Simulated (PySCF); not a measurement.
Compound: C4H5B.
Numbering: `[BH:1]1[CH:2]=[CH:3][CH:4]=[CH:5]1` (hydrogens: H6 on B1; H7 on C2; H8 on C3; H9 on C4; H10 on C5)

Method: PBE0-D3(BJ)/def2-TZVP geometry optimisation, gas phase (PySCF 2.14.0); density fitting, grid level 2; the optimiser is geomeTRIC in internal coordinates, started from a GFN2-xTB structure.

Step 0: E = -4899.4454 eV
```
atom  x, y, z in Å  |  force x, y, z in eV/Å
B1     -0.1331    1.2004    0.4858    0.106  -1.017  -0.417
C2     -1.2524    0.2309   -0.0523   -0.427   0.015  -0.038
C3     -0.6498   -0.8894   -0.4619   -0.270   0.225   0.060
C4      0.8228   -0.8118   -0.2675    0.220   0.242   0.130
C5      1.1805    0.3571    0.2725    0.417   0.062   0.072
H6     -0.2490    2.2710    0.9305   -0.067   0.647   0.267
H7     -2.3192    0.3741   -0.1088   -0.183   0.030  -0.006
H8     -1.1172   -1.7657   -0.8847   -0.184  -0.135  -0.081
H9      1.4714   -1.6280   -0.5468    0.216  -0.121  -0.023
H10     2.2051    0.6081    0.4944    0.171   0.052   0.036
```

Step 1: E = -4899.4696 eV
```
atom  x, y, z in Å  |  force x, y, z in eV/Å
B1     -0.1342    1.1659    0.5058    0.032   0.064  -0.266
C2     -1.2799    0.2041    0.0047    0.000   0.049   0.009
C3     -0.6580   -0.8766   -0.4767   -0.033  -0.100   0.108
C4      0.8332   -0.7989   -0.2786    0.014  -0.094   0.110
C5      1.1946    0.3334    0.3325   -0.007   0.045   0.012
H6     -0.2318    2.3241    0.7870   -0.011  -0.062   0.106
H7     -2.3502    0.3505   -0.0477   -0.015   0.001   0.025
H8     -1.1298   -1.7406   -0.9368    0.016   0.048  -0.064
H9      1.4943   -1.6040   -0.5880   -0.004   0.046  -0.067
H10     2.2209    0.5888    0.5590    0.008   0.003   0.027
```

**Question.** Estimate the geometry and energy of step 2. (The exact step hangs on the optimiser's Hessian estimate; all steps are aligned on step 1, rigid shifts and turns removed.)

**Answer.** E = -4899.4742 eV, largest force 0.095 eV/Å
```
atom  x, y, z in Å  |  force x, y, z in eV/Å
B1     -0.1310    1.1691    0.4810   -0.013   0.044   0.083
C2     -1.2828    0.2044    0.0047    0.073   0.011  -0.038
C3     -0.6597   -0.8798   -0.4689   -0.032  -0.029   0.017
C4      0.8331   -0.8019   -0.2709    0.030  -0.026   0.026
C5      1.1974    0.3339    0.3336   -0.063   0.002  -0.054
H6     -0.2316    2.3195    0.7869   -0.002   0.000   0.011
H7     -2.3541    0.3496   -0.0366    0.010   0.007  -0.017
H8     -1.1288   -1.7365   -0.9440    0.007  -0.007  -0.003
H9      1.4946   -1.5998   -0.5956   -0.005  -0.008  -0.005
H10     2.2219    0.5881    0.5709   -0.006   0.006  -0.021
```

The energy changes by -0.0046 eV. The first-order estimate −F·Δx gives -0.0115 eV and the mean of the old and new forces, exact on a quadratic surface, -0.0046 eV. The step makes an angle of 33° with the force vector and moves no atom by more than 0.025 Å.

The cost below is that of the whole optimisation. The run took 57 s on an Arm Neoverse V2 with one thread, shared host with 96 logical CPUs at a one-minute load of 18, and the process peaked at 0.78 GiB of memory.
